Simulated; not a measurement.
`COB(Br)C(C)C` + `CCO` → `CC(C)CCO` + `COBBr`  (formal exchange of groups at a C–B bond)

Program: an electronic-structure code. Geometries: PBE0-D4/def2-TZVP. ΔE: electronic, gas phase. CBS: MP2 limit from def2 TZ/QZ plus the TZ coupled-cluster correction, frozen cores. Functionals use def2-TZVPP. B3LYP here is the variant with VWN-RPA as its local correlation; programs differ in this. HSE06 is defined as in plane-wave codes. For Br outer-core shells are correlated without core-valence functions, which leaves a few kJ/mol of doubt a bond. Scalar relativity is left out up to krypton. One conformer a species, not always the lowest.

| level | ΔE (kJ/mol) |
| --- | --- |
| B3LYP-D4 | 32.6 |
| r2SCANh-D4 | 32.5 |
| r2SCAN | 31.7 |
| HSE06 | 29.8 |
| HF/def2-TZVPP | 23.1 |
| CCSD/def2-TZVPP | 27.9 |
| CCSD(T)/def2-TZVPP | 28.9 |
| CCSD/CBS(def2) | 29.6 |

(1) What does CCSD(T)/CBS give? (Estimate.)

Largest T1 diagnostic among the species: 0.011.

## Answers

(1) The calculation gave: +30.5 kJ/mol. The listed levels differ from it by 2.1, 2.0, 1.2, -0.7, -7.4, -2.6, -1.6, -0.9 kJ/mol.

At CCSD(T), def2-SVP lies −8.5 kJ/mol from the extrapolated value and def2-TZVPP −1.6 kJ/mol. In def2-TZVPP, CCSD(T) changes the Hartree–Fock value by +5.8 kJ/mol (the triples alone add +0.9 kJ/mol) and MP2 changes it by +7.7 kJ/mol.

CCSD(T)/CBS has its own doubt, a few kJ/mol and more with outer-core shells, so smaller differences from it don't rank the levels.

Wall-clock times of runs on species here (8 to 18 atoms): PBE0-D4/def2-TZVPP single point (4 runs), 1.4 to 7.5 s each on 2 threads, plus one NVIDIA H100 GPU for 2 of the runs; PBE0-D4/def2-TZVP vibrational analysis (2 runs), 51 to 63 s each on 2 threads. The processor was AMD EPYC 7R13 (where recorded). Some hosts and some GPUs were shared with other jobs. The program was a development build.
